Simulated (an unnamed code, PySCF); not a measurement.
Stretching the Si1–H2 bond in HISi (SMILES [SiH]I) (multiplicity 1 held, fragments rigid). Energies count from the point at 1.522 Å.
Geometry at that point (charge 0, multiplicity 1):
```xyz
3

Si    -1.121    -0.933     1.278
H     -2.094    -1.386     0.198
I      0.336     0.273    -0.341
```

Restricted levels (R-, RO-) in cc, def2 and unpolarised 6-31G sets keep to the state of the molecule at rest. Unrestricted levels (U-) break spin symmetry where that is lower. Active spaces are followed from a long bond inwards. Curves can end on different states.

Cores are frozen in the correlated methods. Filled d and f shells under p-block atoms count as core. Rows in LANL2DZ carry no dispersion term and start afresh at each structure. LANL2DZ brings its own core potentials from Na on.

Codes used: unnamed code; PySCF for LANL2DZ rows. Each number belongs to the level named beside it. In def2 rows elements past Kr take small-core potentials, without spin–orbit coupling.

```csv
level,energy at R = 4.872 Å (kcal/mol)
U-HF/LANL2DZ,49.95
R-HF/def2-TZVPP,144.86
R-PBE/def2-TZVPP,95.13
R-r2SCAN/def2-TZVPP,102.71
U-MP2/def2-TZVPP,68.54
U-SCS-MP2/def2-TZVPP,…
R-CCSD(T)/def2-TZVPP,53.84
"FIC-MRCISD on CASSCF(2,2)/def2-TZVPP",74.08
"FIC-MRCISD+Q on CASSCF(2,2)/def2-TZVPP",74.76
```

At this length the R-CCSD(T) value (53.84 kcal/mol, against 74.76 from FIC-MRCISD+Q) is too low: coupled cluster on a closed-shell reference breaks down as the bond breaks, so this is a failure of the method and not the bond's true energy.

Fill in the missing entries.


- U-SCS-MP2/def2-TZVPP, energy at R = 4.872 Å (kcal/mol): 70.58

Doubts at one or more of the structures used: a spin-contaminated determinant (U-HF/LANL2DZ, U-MP2/def2-TZVPP, U-SCS-MP2/def2-TZVPP); a restricted determinant that unrestricted orbitals would lower (R-HF/def2-TZVPP, R-PBE/def2-TZVPP, R-r2SCAN/def2-TZVPP, R-CCSD(T)/def2-TZVPP); other coupled-cluster roots lie near (R-CCSD(T)/def2-TZVPP); T1 above 0.05 (R-CCSD(T)/def2-TZVPP).
